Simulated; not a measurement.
The gradient vanishes at this geometry of SiHF3 (point group C2v).

```xyz
5

Si     0.0000    -0.0185     0.0000
F      1.6154    -0.0362     0.0000
F      0.0000     1.5850     0.0000
F     -1.6154    -0.0362     0.0000
H      0.0000    -1.4943     0.0000
```
Charge 0, spin multiplicity 1.

Question: A frequency calculation with frozen-core MP2/def2-TZVP, restricted as run follows. What does it show?

Answer: First-order saddle, 437i cm⁻¹. Vibrational wavenumbers (cm⁻¹): 437i, 451, 466, 605, 666, 888 (the lowest ones). The lowest imaginary mode moves mainly H5. Stepping along it and relaxing lowers the energy by 60.0 kcal/mol: the bonds are kept, in a shape that is tetrahedral rather than square planar, and the point group is then C3v (minimum).
